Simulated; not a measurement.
Ni XII, 17 electrons, occupied as [Ne] 3s2 3p3 4f2 (not the ground configuration).

All-electron calculation, non-relativistic Kohn-Sham, PBEsol, spin-polarised, spherical densities, point nucleus; open shells are filled with parallel spins first. Program: a radial shooting solver on a logarithmic mesh with Libxc functionals.

Energy parts (eV):
| part | energy |
|---|---|
| total | -39218.140 |
| kinetic | 39198.770 |
| electron-nucleus | -87757.890 |
| Hartree | 10712.120 |
| exchange-correlation | -1371.140 |

Orbitals (lengths in bohr, moments of r in powers of bohr):
1s up: occ. 1; eigenvalue (eV) -8480.168; <r^2> 0.004036
1s down: occ. 1; eigenvalue (eV) -8477.722; <r^2> 0.004034
2s up: occ. 1; eigenvalue (eV) -1318.945; <r^2> 0.07161
2s down: occ. 1; eigenvalue (eV) -1316.773; <r^2> 0.07138
2p up: occ. 3; eigenvalue (eV) -1199.749; <r^2> 0.05644
2p down: occ. 3; eigenvalue (eV) -1196.830; <r^2> 0.05632
3s up: occ. 1; eigenvalue (eV) -403.0155; <r^2> 0.4846
3s down: occ. 1; eigenvalue (eV) -391.5439; <r^2> 0.4866
3p up: occ. 3; eigenvalue (eV) -364.7563; <r^2> 0.4812
3p down: occ. 0; eigenvalue (eV) -353.3915; <r^2> 0.4832
4f up: occ. 2; eigenvalue (eV) -128.1798; <r^2> 1.898

The highest occupied level is 4f up at -128.18 eV. The configuration is held as typed, so some empty levels lie below it. The density falls to 0.001 e/bohr^3 at r = 2.57 bohr. The spin density at the nucleus is -2.160 e/bohr^3 (1s -2.380, 2s -0.189, 3s 0.409), a Fermi contact field of -113 T.

Time and hardware: the calculation behind this took 0.09 s of wall time on one thread (processor not recorded).
